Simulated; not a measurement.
Species: Db+. Configuration: [Hg] 5f14 6p4 6d2 7s2 7d2 (not the ground configuration). All-electron calculation, scalar-relativistic Kohn-Sham, PBEsol, spin-polarised, spherical densities, finite nucleus; open shells are filled with parallel spins first (spin-orbit coupling, left out, can overturn this in heavy ions); Fermi nuclear charge, rms radius 5.96 fm (estimated from 0.836 A^(1/3) + 0.57 fm). Program: a radial shooting solver on a logarithmic mesh with Libxc functionals.

Normalised radial functions P(r) = r R(r), r in bohr:

r	6d up
0.002979	0.0003
0.003524	0.0005
0.004135	0.0007
0.004891	0.0011
0.005786	0.0017
0.006845	0.0027
0.008032	0.0040
0.009502	0.0060
0.01124	0.0090
0.0133	0.0134
0.01573	0.0198
0.01846	0.0283
0.02183	0.0404
0.02583	0.0566
0.03055	0.0774
0.03614	0.1025
0.04241	0.1294
0.05017	0.1578
0.05935	0.1812
0.07021	0.1919
0.08305	0.1806
0.09746	0.1417
0.1153	0.0677
0.1364	-0.0343
0.1613	-0.1451
0.1908	-0.2329
0.224	-0.2618
0.2649	-0.2090
0.3134	-0.0701
0.3707	0.1205
0.4386	0.2985
0.5146	0.3901
0.6088	0.3567
0.7202	0.1867
0.8519	-0.0780
1.008	-0.3698
1.183	-0.6104
1.399	-0.7754
1.655	-0.8270
1.958	-0.7707
2.297	-0.6436
2.718	-0.4735
3.215	-0.3070
3.803	-0.1746
4.498	-0.0863
5.279	-0.0378
6.245	-0.0130
7.387	-0.0035
8.738	-0.0007
10.34	-0.0001
12.13	0.0000
14.35	0.0000
16.97	0.0000

6d up: eigenvalue -22.936 eV, 3 radial nodes at r = 0.129, 0.334, 0.814 bohr, <r> = 1.92 bohr, 90 % of the charge inside 2.83 bohr.

Cost: the calculation behind this needed 0.39 s (wall time) on one thread (processor not recorded).
